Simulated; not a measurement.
A barrier at the coupled-cluster level

Start structure (Si2NH7S, closed shell), relaxed at PBE0-D4/def2-TZVP:

```
11
angstrom
Si 0.4770 0.5921 0.2341
S 2.4440 -0.0402 -0.3242
N -0.2861 1.3852 -1.0798
H 0.1584 2.1572 -1.5504
H 0.7861 1.4407 1.4222
Si -0.8599 -1.2286 0.8436
H 2.0246 -0.8320 -1.3262
H -1.2899 1.4330 -1.1408
H -0.7813 -2.2791 -0.2079
H -2.2887 -0.8307 0.9974
H -0.3842 -1.7978 2.1319
```

The step: Si₂NH₇S ([NH2][SiH]([SiH3])[SH]) → Si₂NH₅ ([NH][SiH][SiH3]) + H₂S; bonds formed: S2–H4; bonds broken: Si1–S2, N3–H4. Computed with an electronic-structure code (basis: def2-TZVPP and def2-QZVPP); correlated methods freeze the cores. Extrapolation: Hartree–Fock as exp(−7.88 √X), correlation as X^−2.97. Energies below are by CCSD(T) at an estimated basis limit (MP2 extrapolated from triple and quadruple zeta, plus CCSD(T) − MP2 in triple zeta).

Problem. What are the electronic barrier and the energy of the step, from the start structure to the end structure? (To be estimated.)

Solution. By the calculation: Barrier 68.36 kcal/mol; step energy 62.03 kcal/mol (uphill); reverse barrier, their difference, 6.33 kcal/mol. Barrier and step energy count from the start structure, the reverse barrier from the end structure.

The saddle point: One imaginary mode of 552i cm⁻¹.
```
  pair  start (Å)  saddle (Å)  end (Å)
 S2–H4       3.40        1.44     1.34
Si1–S2       2.14        2.55     2.81
 N3–H4       1.01        1.80     3.55
```

Zero-point energy (harmonic, PBE0-D4): ZPE is 43.57 kcal/mol at the start and 39.48 kcal/mol at the saddle, so the barrier goes from 68.36 to 64.27 kcal/mol.

First-order rate constant out of the start structure at 298 K by transition-state theory, with harmonic vibrational free energies alone and no tunnelling: ΔA‡ = 64.54 kcal/mol, so k = (kB T/h) exp(−ΔA‡/kB T) ≈ 10^-35 s⁻¹ (an order of magnitude at best: rotation, the number of equivalent paths and anharmonicity are left out).

T1 diagnostic: at most 0.017.

Labels in which every atom is bracketed show which atoms are joined, not bond orders.

For scale, one of the runs: CCSD(T)/def2-TZVPP, 255 basis functions (an equivalent command: `dft run in.yaml --threads 4`). Hardware: 4 CPU threads, shared host. Wall time 62 s; peak host memory 5.1 GiB.
